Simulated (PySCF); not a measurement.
Intended: CrFO$_{2}$ (SMILES [O]=[Cr](=[O])[F]), doublet, geometry from GFN2-xTB (such geometries of metal compounds can be far from the true shape) (the multiplicity is a formal guess), HF/6-31G* in PySCF.

Here is a job for PySCF.
```python
from pyscf import gto, scf

mol = gto.Mole()
mol.atom = '''
Cr
O  1 1.538238
O  1 1.538238 2 2.020666
F  1 1.637575 3 122.112193 2 180.000000
'''
mol.basis = '6-31g*'
mol.spin = 1
mol.verbose = 4
mol.build()

mf = scf.UHF(mol)
mf.kernel()
mf.analyze()
```

It wrote (shortened):

```
spin_pop of  2 O 1s        0.00002
spin_pop of  2 O 2s        0.00416
spin_pop of  2 O 3s        0.01035
spin_pop of  2 O 2px       0.12755
spin_pop of  2 O 2py       0.01294
spin_pop of  2 O 2pz       0.00085
spin_pop of  2 O 3px       0.08539
spin_pop of  2 O 3py      -0.01939
spin_pop of  2 O 3pz       0.00251
spin_pop of  2 O 3dxy      0.00142
spin_pop of  2 O 3dyz     -0.00213
spin_pop of  2 O 3dz^2     0.00039
spin_pop of  2 O 3dxz      0.00167
spin_pop of  2 O 3dx2-y2   -0.00086
spin_pop of  3 F 1s        0.00000
spin_pop of  3 F 2s       -0.00038
spin_pop of  3 F 3s       -0.00051
spin_pop of  3 F 2px      -0.02107
spin_pop of  3 F 2py       0.01857
spin_pop of  3 F 2pz       0.01688
spin_pop of  3 F 3px       0.00025
spin_pop of  3 F 3py       0.00016
spin_pop of  3 F 3pz       0.00226
spin_pop of  3 F 3dxy     -0.00003
spin_pop of  3 F 3dyz     -0.00003
spin_pop of  3 F 3dz^2    -0.00002
spin_pop of  3 F 3dxz      0.00009
spin_pop of  3 F 3dx2-y2    0.00008
 ** Mulliken Spin Density (per atom)  **
spin density of  0 Cr =      0.87377
spin density of  1 O =     -0.11489
spin density of  2 O =      0.22487
spin density of  3 F =      0.01625

WARN: Weak orthogonality for localized orbitals 3.0525645458296605e-07

 ** Mulliken pop alpha/beta on meta-lowdin orthogonal AOs **
 ** Mulliken pop       alpha | beta **
In total            25.00000 | 24.00000
 ** Mulliken atomic charges   ( Nelec_alpha | Nelec_beta ) **
charge of  0Cr =     -0.39292  (    12.63334     11.75957 )
charge of  1O =      0.52682  (     3.67914      3.79403 )
charge of  2O =      0.54273  (     3.84107      3.61620 )
charge of  3F =     -0.67663  (     4.84644      4.83019 )
Dipole moment(X, Y, Z, Debye):  2.27820,  0.00000, -3.53898
```

**Question.** Why isn't this the intended calculation, and what should change?

**Answer.** The angle in row 3 of the Z-matrix is in radians. The run doesn't converge: `SCF not converged.`. Mend: give it in degrees.
```diff
 O  1 1.538238
-O  1 1.538238 2 2.020666
+O  1 1.538238 2 115.775614
 F  1 1.637575 3 122.112193 2 180.000000
```
The mended run converges to -1292.18615 Eh.
